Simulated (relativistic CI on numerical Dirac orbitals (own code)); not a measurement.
Radial parameters of Lr22+

Computed by Dirac-Coulomb-Breit CI, KLI orbitals optimised for each configuration, model QED (radiative potential, 1s self-energy scaled to tabulated hydrogen-like ionisation energies), unscaled Slater integrals (own radial code, finite nucleus).

Slater integrals F^k, G^k are unscaled and averaged over j, outside the closed core [Xe] 4f14; ζ comes from projecting the Hamiltonian with its Breit term on Σ l·s of the shell.

- 5d¹⁰5f6s²: ζ(5f) = 9749 cm⁻¹; <r>(5f) = 0.7305, <r^2>(5f) = 0.6062 (bohr units).
- 5d¹⁰5f²6s: F^2(5f,5f) = 140230, F^4(5f,5f) = 95316, F^6(5f,5f) = 71646, ζ(5f) = 9600.6, G^3(5f,6s) = 53504 cm⁻¹; <r>(5f) = 0.7333, <r^2>(5f) = 0.6107, <r>(6s) = 0.9589, <r^2>(6s) = 1.019 (bohr units).
- 5d¹⁰5f6s6p: ζ(5f) = 9892.9, G^3(5f,6s) = 53200, F^2(5f,6p) = 92340, G^2(5f,6p) = 40108, G^4(5f,6p) = 34164, G^1(6s,6p) = 121970, ζ(6p) = 232190 cm⁻¹; <r>(5f) = 0.7291, <r^2>(5f) = 0.6039, <r>(6s) = 0.9565, <r^2>(6s) = 1.014, <r>(6p) = 1.06, <r^2>(6p) = 1.25 (bohr units).

Averages of the first 10 configurations, taken without configuration mixing, which lowers the lowest level and can move excited configurations by several eV; other configurations of the list can lie among them:

| Configuration | Parity | States | Average energy above the lowest level (eV) |
| --- | --- | --- | --- |
| 5d¹⁰5f6s² | odd | 14 | 2.6 |
| 5d¹⁰5f²6s | even | 182 | 15.9 |
| 5d¹⁰5f6s6p | even | 168 | 66.3 |
| 5d¹⁰6s²6p | odd | 6 | 53.3 |
| 5d¹⁰5f6s6d | odd | 280 | 142.2 |
| 5d¹⁰6s6p² | even | 30 | 119.2 |
| 5d¹⁰6s²5g | even | 18 | 161.7 |
| 5d⁹5f²6s² | even | 910 | 173.9 |
| 5d¹⁰5f²6d | even | 910 | 155.6 |
| 5d¹⁰6s²6d | even | 10 | 131.3 |

Timing: the run behind this took 1.3 s of wall time on one thread of Intel Xeon 6975P-C (Granite Rapids). The host was shared with other jobs, which can slow a run.
